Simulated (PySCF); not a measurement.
Intended: Cl3La, singlet, at a GFN2-xTB geometry (such geometries of metal compounds can be far from the true shape) (core potentials on La), B3LYP/def2-SVP run with PySCF.

PySCF was given this input:
```python
from pyscf import gto, scf, dft

mol = gto.M(
    atom='''
La    0.193340   -0.190468   -0.615242
Cl   -1.969263   -0.822093    0.457095
Cl   -0.103013    2.176902    0.115127
Cl    1.424017   -0.716180    1.490647
''',
    basis='def2-svp',
    ecp={'La': 'def2-svp'},
    charge=0,
    spin=1,
    verbose=3,
)

mf = dft.RKS(mol)
mf.xc = 'b3lyp'
mf.kernel()
```

Output, abridged:

```
Traceback (most recent call last):
  File "input.py", line 3, in <module>
  File "site-packages/pyscf/gto/mole.py", line 119, in M
  File "site-packages/pyscf/gto/mole.py", line 2604, in build
  File "site-packages/pyscf/gto/mole.py", line 2392, in nelec
RuntimeError: Electron number 62 and spin 1 are not consistent
Note mol.spin = 2S = Nalpha - Nbeta, not 2S+1
```

Why isn't this the intended calculation, and what should change?

spin was given the multiplicity 2S+1, but PySCF reads 2S. The run stops with an error: `RuntimeError: Electron number 62 and spin 1 are not consistent`. Mend: spin=0.
```diff
     charge=0,
-    spin=1,
+    spin=0,
 )
```
The mended run converges to -1412.04509 Eh.
